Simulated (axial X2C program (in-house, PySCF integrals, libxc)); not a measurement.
**Ionising BeAt**

Calculated with an axial X2C code built on PySCF integrals, spin-free (one-electron X2C) or two-component (2c: spin–orbit coupling with atomic mean-field Coulomb and Gaunt terms, which also bring small scalar terms), in Dyall basis sets with cores contracted in-house; open shells are unrestricted.

Basis sets: At dyall-cv3z, Be dyall-cv3z.

```csv
Hamiltonian,level,BeAt state,Re (Å),ωe (cm⁻¹),De (eV)
spin-free,HF,"M_S = 1/2, Λ = 0",2.290,566.4,2.01
spin-free,PBE0,"M_S = 1/2, Λ = 0",2.269,565.9,2.59
2c,PBE0,Ω = 1/2,2.295,531.1,1.83
```

Adiabatic ionisation energy (minimum to minimum, no zero-point term) and constants of BeAt⁺:

| Hamiltonian | level | BeAt⁺ state | IE (eV) | Re (Å) | ωe (cm⁻¹) | De (eV) | fragments |
| --- | --- | --- | --- | --- | --- | --- | --- |
| spin-free | HF | M_S = 0, Λ = 0 | 8.07 | 2.169 | 679.3 | 1.98 | At + Be+ |
| spin-free | PBE0 | M_S = 0, Λ = 0 | 8.19 | 2.153 | 691.1 | 3.37 | At + Be+ |
| 2c | PBE0 | Ω = 0 | 8.03 | 2.200 | 598.7 | 2.77 | At + Be+ |

Task: Add the zero-point terms to the ionisation energy at PBE0, 2c, and say whether the electron removed was bonding.

Result: IE0 = IE + (ωe⁺ − ωe)/2 = 8.03 + (0.004) = 8.03 eV. Re changes by -0.095 Å, so the bond shortens, as on loss of an antibonding or a polarising non-bonding electron.

Task: Close the cycle De(BeAt⁺) + IE(BeAt) = De(BeAt) + IE(Be) to find the atomic ionisation energy at PBE0, 2c.

Result: IE(Be) = 2.77 + 8.03 − 1.83 = 8.97 eV, for the determinants used.

Each entry is the lowest single determinant of a limited PBE0 search at one distance. De goes to single-determinant-based atoms at the same level (for ions the charge split of lowest energy) and is withheld (n/a) where an atom does not fit its ground term or J level. Main or longest-lived isotopes. The functionals have no current term, which raises determinants with orbital currents.

Cost: 6 timed runs behind this (inputs of 2 atoms) took 3.5 to 9.3 s of wall time each (median 5.9 s), on 1 to 2 threads of Arm Neoverse V1. The hosts were shared, so the times are rough.
